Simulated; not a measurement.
Basis sets compared for Hf(C5H4Me)Me3 (C₉H₁₆Hf). Total charge 0; singlet. Geometry r2SCAN-D4/def2-SVP. The program on 2 threads of AMD EPYC 7R13 on a shared host and a share (18 GiB) of an NVIDIA H100 80GB HBM3; times are rough, and most runs start from earlier orbitals.

| atom | x (Å) | y (Å) | z (Å) |
| --- | --- | --- | --- |
| Hf1 | 0.356 | 0.480 | -0.445 |
| C2 | -0.941 | -1.089 | 1.097 |
| C3 | -0.424 | -2.470 | 1.362 |
| C4 | -0.644 | 0.082 | 1.853 |
| C5 | -1.359 | 1.175 | 1.286 |
| C6 | -2.093 | 0.689 | 0.175 |
| C7 | -1.832 | -0.706 | 0.056 |
| H8 | -0.425 | -3.083 | 0.448 |
| H9 | -1.059 | -2.983 | 2.105 |
| H10 | 0.600 | -2.452 | 1.765 |
| H11 | 0.016 | 0.128 | 2.720 |
| H12 | -1.325 | 2.210 | 1.627 |
| H13 | -2.728 | 1.284 | -0.483 |
| H14 | -2.242 | -1.374 | -0.704 |
| C15 | 2.307 | 0.561 | 0.633 |
| H16 | 2.588 | -0.363 | 1.171 |
| H17 | 2.381 | 1.392 | 1.360 |
| H18 | 3.090 | 0.736 | -0.134 |
| C19 | 0.205 | 2.422 | -1.530 |
| H20 | 1.154 | 2.566 | -2.086 |
| H21 | 0.071 | 3.311 | -0.887 |
| H22 | -0.609 | 2.440 | -2.279 |
| C23 | 0.660 | -1.044 | -2.045 |
| H24 | -0.165 | -1.112 | -2.779 |
| H25 | 0.853 | -2.069 | -1.678 |
| H26 | 1.564 | -0.732 | -2.608 |

In the def2 sets Hf takes a core potential; there is no spin–orbit coupling. Single mean-field runs in def2-TZVP are fitted with def2-universal-jkfit.

Binding counts from free atoms (Hf triplet, C triplet, H doublet) in the same basis, without a counterpoise term.

```csv
level,functions,energy (Eh),HOMO (eV),LUMO (eV),binding per atom (eV),wall time
PBE-D4/def2-SVP,238,-399.9223,-5.61,-1.38,4.52,8.5 s
PBE0-D4/def2-SVP,238,-399.9512,-6.83,-0.53,4.46,17 s
```

(1) Estimate the rows for PBE-D4/def2-TZVP, PBE0-D4/def2-TZVP.

Results:

(1) 
| level | functions | energy (Eh) | HOMO (eV) | LUMO (eV) | binding per atom (eV) | wall time |
| --- | --- | --- | --- | --- | --- | --- |
| PBE-D4/def2-TZVP | 415 | -400.3161 | -5.71 | -1.47 | 4.49 | 13 s |
| PBE0-D4/def2-TZVP | 415 | -400.3388 | -6.88 | -0.57 | 4.43 | 9 s |
